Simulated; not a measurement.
`C[SiH2]C(N)F` + `BN` → `BN[SiH2]C` + `NCF`  (ligand exchange at the Si–C bond)

Computed with an electronic-structure code on PBE0-D4/def2-TZVP structures; ΔE is electronic, products minus reactants. CCSD(T)/CBS is the MP2 limit (def2-TZVPP, def2-QZVPP) plus CCSD(T) − MP2 in def2-TZVPP, frozen cores. This one scheme is used for every species. DFT in def2-TZVPP. B3LYP here is the variant with VWN-RPA as its local correlation; programs differ in this. Each species was taken in one conformer, which may not be the lowest.

```json
{"level": "PBE-D4", "ΔE (kJ/mol)": "-54.8", "difference from CCSD(T)/CBS": "13.2"}
{"level": "r2SCAN-D4", "ΔE (kJ/mol)": "-62.4", "difference from CCSD(T)/CBS": "5.6"}
{"level": "B3LYP-D4", "ΔE (kJ/mol)": "-64.0", "difference from CCSD(T)/CBS": "4.0"}
{"level": "ωB97X-V", "ΔE (kJ/mol)": "-63.8", "difference from CCSD(T)/CBS": "4.2"}
{"level": "ωB97M-V", "ΔE (kJ/mol)": "-63.4", "difference from CCSD(T)/CBS": "4.6"}
{"level": "B2PLYP", "ΔE (kJ/mol)": "-68.9", "difference from CCSD(T)/CBS": "-0.9"}
{"level": "PBE", "ΔE (kJ/mol)": "-56.3", "difference from CCSD(T)/CBS": "11.7"}
{"level": "r2SCAN", "ΔE (kJ/mol)": "-62.9", "difference from CCSD(T)/CBS": "5.1"}
{"level": "HF/def2-TZVPP", "ΔE (kJ/mol)": "-84.4", "difference from CCSD(T)/CBS": "-16.4"}
{"level": "MP2/def2-TZVPP", "ΔE (kJ/mol)": "-71.9", "difference from CCSD(T)/CBS": "-3.9"}
{"level": "SCS-MP2/def2-TZVPP", "ΔE (kJ/mol)": "-73.6", "difference from CCSD(T)/CBS": "-5.6"}
{"level": "CCSD/def2-TZVPP", "ΔE (kJ/mol)": "-71.1", "difference from CCSD(T)/CBS": "-3.1"}
{"level": "CCSD(T)/def2-TZVPP", "ΔE (kJ/mol)": "-68.8", "difference from CCSD(T)/CBS": "-0.8"}
{"level": "SCS-MP2/def2-QZVPP", "ΔE (kJ/mol)": "-73.5", "difference from CCSD(T)/CBS": "-5.5"}
{"level": "HF/CBS(def2)", "ΔE (kJ/mol)": "-85.5", "difference from CCSD(T)/CBS": "-17.5"}
{"level": "CCSD/CBS(def2)", "ΔE (kJ/mol)": "-70.3", "difference from CCSD(T)/CBS": "-2.3"}
{"level": "CCSD(T)/CBS", "ΔE (kJ/mol)": "-68.0", "difference from CCSD(T)/CBS": "0"}
```

Largest T1 diagnostic among the species: 0.012.

In def2-TZVPP, CCSD(T) changes the Hartree–Fock value by +15.6 kJ/mol (the triples alone add +2.3 kJ/mol) and MP2 changes it by +12.5 kJ/mol. From PBE to PBE0 (25 % exact exchange), in def2-TZVPP and without D4, ΔE moves by −6.7 kJ/mol.

CCSD(T)/CBS has its own doubt, a few kJ/mol and more with outer-core shells, so smaller differences from it don't rank the levels.

Wall times of runs on species here (6 to 13 atoms): PBE-D4/def2-TZVPP single point (4 runs), 0.7 to 4.6 s each on 2 to 4 threads; B3LYP-D4/def2-TZVPP single point (4 runs), 0.8 to 7.5 s each on 2 to 4 threads; B97M-V/def2-TZVPP single point (3 runs), 1.8 to 14 s each on 2 threads; CCSD(T)/def2-TZVPP single point (4 runs), 2.1 s to 3.3 min each on 2 to 4 threads, plus one NVIDIA H100 GPU for one of the runs; CCSD(T)/def2-QZVPP single point (2 runs), 17 to 18 s each on 2 threads, plus one NVIDIA H100 GPU for one of the runs; PBE0-D4/def2-TZVP vibrational analysis (3 runs), 9 s to 3.8 min each on 2 threads. The processor was Arm Neoverse V2 (where recorded). Some hosts and some GPUs were shared, so the times are rough. The program was a development build.
